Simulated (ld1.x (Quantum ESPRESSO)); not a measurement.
# H PAW: all-electron and pseudo phase curves

- Element: hydrogen
- Generator: ld1.x (Quantum ESPRESSO) 7.5
- Type: PAW
- Functional: PBE
- Relativity: scalar-relativistic
- Frozen core: none
- Valence charge: 1
- Reference configuration: 1s0.5 (charge +0.5)
- Partial waves: 1s (bound): rcut 0.55, rcutus 0.70 bohr; 1s channel at -0.4 Ry: rcut 0.55, rcutus 0.70 bohr; 2p channel at -0.1 Ry: rcut 0.50, rcutus 0.55 bohr; 2p channel at 0.55 Ry: rcut 0.50, rcutus 0.55 bohr
- Local potential: all-electron potential smoothed inside 0.45 bohr (lloc = -1)
- Core correction: none
- Augmentation charge: GAUSS, radius 0.55 bohr

The phase is arctan(r·u′/u) with u = r·R(r), unwrapped; energies in Ry, scanned from -3 to 5 Ry. A pole is an energy at which the radial function vanishes at the test radius. The pseudo phase is shifted by a multiple of π to meet the all-electron one at the reference energy, and phase errors are pseudo minus all-electron; the curves can meet again beyond the range given. Levels narrower than the energy grid can be missing from the lists of poles.

Question: For each channel, where are the poles, and over which energies does the pseudopotential scatter like the atom?

Answer:

```tsv
channel	radius (bohr)	reference energy (Ry)	poles, all-electron	poles, pseudo	unbroken range about the reference energy with phases within 0.05 rad	phase error 1 Ry above the reference energy (rad)
s	0.80	-0.93	none	none	the whole range	-0.000
p	0.80	-0.10	none	none	the whole range	+0.000
```

Phases in the s channel:

```
E (Ry)  all-electron  pseudo
 -3.00         0.659   0.659
 -2.52         0.573   0.573
 -2.04         0.469   0.469
 -1.56         0.346   0.346
 -1.08         0.201   0.201
 -0.60         0.036   0.036
 -0.12        -0.145  -0.145
  0.36        -0.331  -0.331
  0.84        -0.511  -0.511
  1.32        -0.674  -0.674
  1.80        -0.816  -0.816
  2.28        -0.936  -0.937
  2.76        -1.037  -1.038
  3.24        -1.122  -1.123
  3.72        -1.194  -1.194
  4.20        -1.254  -1.254
  4.68        -1.306  -1.306
```

Run time: the run behind this took 0.6 s (wall time) on one thread (processor not recorded).
